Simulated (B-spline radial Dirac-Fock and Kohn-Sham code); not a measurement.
At⁷⁺: M5-N67N67 lines in intermediate coupling

System: astatine as At⁷⁺, 1s2 2s2 2p6 3s2 3p6 3d10 4s2 4p6 4d10 4f14 5s2 5p6 5d10.

Calculated with a radial finite-basis atomic code, using Dirac-Fock ΔSCF + Breit + QED. The two-hole levels come from diagonalising the Coulomb interaction among the jj configurations; intensities are independent-particle Coulomb rates. Kinetic energies are from the vacuum level. Electron correlation is not included.

```tsv
kinetic energy (eV)	J	leading jj holes (weight)	leading LS term (weight)	intensity (%)
2222.4	0	N6N6 (0.86)	¹S0 (0.79)	0.3
2232.8	2	N6N6 (0.83)	¹D2 (0.49)	1.1
2235.8	1	N6N7 (1.00)	³P1 (1.00)	0.3
2237.1	6	N6N7 (0.95)	¹I6 (0.97)	44.3
2237.5	4	N6N6 (0.98)	³H4 (0.60)	0.6
2238.2	0	N7N7 (0.86)	³P0 (0.79)	0.4
2238.7	2	N6N7 (0.73)	³P2 (0.55)	1.1
2242.7	3	N6N7 (1.00)	³F3 (1.00)	2.7
2243.1	4	N6N7 (0.98)	³H4 (0.35)	6.6
2244.6	5	N6N7 (1.00)	³H5 (1.00)	9.2
2245.0	2	N7N7 (0.88)	¹D2 (0.48)	3.7
2249.1	4	N7N7 (1.00)	³F4 (0.60)	9.3
2250.5	6	N7N7 (0.95)	³H6 (0.97)	20.3
```

The strongest line, by its leading LS label ¹I6, lies at 2237.1 eV. The mean weight of the leading component is 0.92 in jj and 0.74 in LS coupling, so jj labels describe these levels better.
